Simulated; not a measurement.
Problem. Species: the rutherfordium ion Rf8+. Configuration: [Rn] 5f9.5 7s0.5 (fractional occupations, a model configuration). Calculated with a radial shooting solver on a logarithmic mesh with Libxc functionals: scalar-relativistic Kohn-Sham, r2SCAN, spin-unpolarised, spherical densities, finite nucleus; meta-GGA in the generalised Kohn-Sham scheme; Fermi nuclear charge, rms radius 5.95 fm (estimated from 0.836 A^(1/3) + 0.57 fm). Some entries of the table are withheld. Estimate them.

| orbital | occ. | eigenvalue (hartree) | r(max) (bohr) | <r^2> (bohr^2) |
|---|---|---|---|---|
| 1s | 2 | -5804.366 | 0.006350 | (1) |
| 2s | 2 | -1146.217 | 0.03946 | 0.002659 |
| 2p | 6 | -904.1126 | 0.03520 | (2) |
| 3s | 2 | -304.8262 | (3) | 0.01712 |
| 3p | 6 | -239.2359 | 0.1190 | 0.01948 |
| 3d | 10 | -192.8083 | 0.09809 | (4) |
| 4s | 2 | -87.11237 | 0.2502 | 0.07705 |
| 4p | 6 | -65.75206 | 0.2736 | 0.09358 |
| 4d | 10 | -47.96632 | (5) | (6) |
| 4f | 14 | -30.49153 | 0.2352 | 0.09391 |
| 5s | 2 | -24.46937 | 0.5057 | 0.3083 |
| 5p | 6 | -17.52970 | 0.5685 | 0.3991 |
| 5d | 10 | -11.22441 | 0.6277 | 0.5190 |
| 6s | 2 | -7.27504 | 1.018 | 1.287 |
| 6p | 6 | -5.32954 | 1.198 | 1.814 |
| 5f | 9.5 | -5.31010 | 0.7174 | 0.8179 |
| 7s | 0.5 | -3.09360 | 2.044 | 4.875 |

Solution. 
(1) 1s <r^2> (bohr^2): 0.0001811
(2) 2p <r^2> (bohr^2): 0.002577
(3) 3s r(max) (bohr): 0.1129
(4) 3d <r^2> (bohr^2): 0.01647
(5) 4d r(max) (bohr): 0.2761
(6) 4d <r^2> (bohr^2): 0.1011

Time and hardware: the calculation behind this took 0.21 s of wall time on one thread (processor not recorded).
